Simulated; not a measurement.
Problem. Fr L, 38 electrons, occupied as [Kr] 4d2. Calculated with a radial shooting solver on a logarithmic mesh with Libxc functionals: Dirac Kohn-Sham, PBE, spin-unpolarised, spherical densities, point nucleus; open shells are shared between the two j in proportion to 2j + 1.

Spin-orbit splittings of the eigenvalues, e(l+1/2) - e(l-1/2), with zeta = 2 splitting/(2l+1) and mean radii in bohr:

| shell | occ. | splitting (eV) | zeta (eV) | <r> j=l-1/2 | <r> j=l+1/2 |
|---|---|---|---|---|---|
| 2p | 6 | 2913 | 1942 | 0.05007 | 0.05961 |
| 3p | 6 | 680.7 | 453.8 | 0.1487 | 0.1651 |
| 3d | 10 | 143.1 | 57.23 | 0.1426 | 0.1475 |
| 4p | 6 | 221.6 | 147.7 | 0.3145 | 0.3387 |
| 4d | 2 | ? | ? | 0.3255 | 0.3322 |

Estimate the 4d splitting.

Solution. 46.44 eV (zeta = 18.57 eV).

Run time: the calculation behind this took 0.15 s on one thread (processor not recorded).
